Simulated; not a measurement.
All-electron atom: Rn XXXIX in [Kr] 4d10 4f2 (the NIST ground configuration). All-electron calculation, scalar-relativistic Kohn-Sham, LB94 model potential, spin-polarised, spherical densities, finite nucleus; open shells are filled with parallel spins first (spin-orbit coupling, left out, can overturn this in heavy ions); Fermi nuclear charge, rms radius 5.6915 fm. Program: a radial shooting solver on a logarithmic mesh with Libxc functionals. Some entries of the table are withheld. Estimate them.

orbital,occ.,eigenvalue (hartree),<1/r> (bohr^-1),<r^2> (bohr^2)
1s down,1,-3690.616,109.4,0.0003144
1s up,1,-3690.616,109.4,0.0003144
2s down,1,-719.9411,25.73,0.004738
2s up,1,-719.9371,25.73,0.004738
2p down,3,-619.6638,22.22,0.004105
2p up,3,-619.6606,22.22,0.004105
3s up,1,-220.0011,9.565,0.03010
3s down,1,-219.9922,9.567,0.03008
3p up,3,-191.5592,8.567,0.03141
3p down,3,-191.5448,8.570,0.03139
3d up,5,-164.4395,8.003,0.02597
3d down,5,-164.4323,8.005,0.02594
4s up,1,(1),4.388,(2)
4s down,1,(3),4.386,(4)
4p up,3,-80.98006,3.982,(5)
4p down,3,-80.83571,3.979,(6)
4d up,5,-70.46495,3.692,0.1473
4d down,5,-70.32342,3.688,0.1476
4f up,2,-59.98306,3.449,0.1286
4f down,0,-59.84860,3.450,0.1287

Answer. 
(1) 4s up eigenvalue (hartree): -90.93517
(2) 4s up <r^2> (bohr^2): 0.1292
(3) 4s down eigenvalue (hartree): -90.78208
(4) 4s down <r^2> (bohr^2): 0.1293
(5) 4p up <r^2> (bohr^2): 0.1434
(6) 4p down <r^2> (bohr^2): 0.1435

Cost: the calculation behind this needed 0.35 s (wall time) on one thread (processor not recorded).
